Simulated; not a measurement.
Species: the cerium ion Ce+. Configuration: [Xe] 4f1 5d2 (the NIST ground configuration). All-electron calculation, scalar-relativistic Kohn-Sham, Wu-Cohen GGA, spin-polarised, spherical densities, finite nucleus; open shells are filled with parallel spins first (spin-orbit coupling, left out, can overturn this in heavy ions); Fermi nuclear charge, rms radius 4.8771 fm. Program: a radial shooting solver on a logarithmic mesh with Libxc functionals.

Normalised radial functions P(r) = r R(r), r in bohr:

r           5s up  5s down    5d up
0.001589   0.0506   0.0509   0.0000
0.002154   0.0643   0.0646   0.0000
0.002942   0.0810   0.0814   0.0000
0.003988   0.0996   0.1000   0.0001
0.005404   0.1190   0.1196   0.0001
0.007324   0.1368   0.1374   0.0003
0.009926   0.1480   0.1487   0.0008
0.01345    0.1452   0.1459   0.0017
0.01823    0.1187   0.1193   0.0039
0.02471    0.0593   0.0596   0.0083
0.03376   -0.0379  -0.0381   0.0177
0.04575   -0.1502  -0.1509   0.0348
0.062     -0.2318  -0.2329   0.0638
0.08403   -0.2110  -0.2120   0.1059
0.1139    -0.0403  -0.0404   0.1532
0.1543     0.2177   0.2187   0.1808
0.2092     0.3512   0.3528   0.1484
0.2835     0.1481   0.1486   0.0268
0.3873    -0.3101  -0.3117  -0.1569
0.5249    -0.5167  -0.5189  -0.2771
0.7114    -0.1263  -0.1264  -0.2129
0.9641     0.5723   0.5754   0.0458
1.307      0.9548   0.9582   0.3699
1.771      0.7943   0.7933   0.5955
2.4        0.3980   0.3936   0.6357
3.252      0.1191   0.1157   0.5127
4.443      0.0182   0.0176   0.3071
6.022      0.0013   0.0013   0.1356
8.161      0.0000   0.0000   0.0395
11.06      0.0000   0.0000   0.0063

5s up: eigenvalue -44.849 eV, 4 radial nodes at r = 0.0302, 0.120, 0.315, 0.753 bohr, <r> = 1.52 bohr, 90 % of the charge inside 2.19 bohr. 5s down: eigenvalue -43.802 eV, 4 radial nodes at r = 0.0302, 0.120, 0.315, 0.753 bohr, <r> = 1.52 bohr, 90 % of the charge inside 2.18 bohr. 5d up: eigenvalue -7.708 eV, 2 radial nodes at r = 0.298, 0.922 bohr, <r> = 2.80 bohr, 90 % of the charge inside 4.35 bohr.

The run behind this took 0.33 s (wall time) on one thread (processor not recorded).
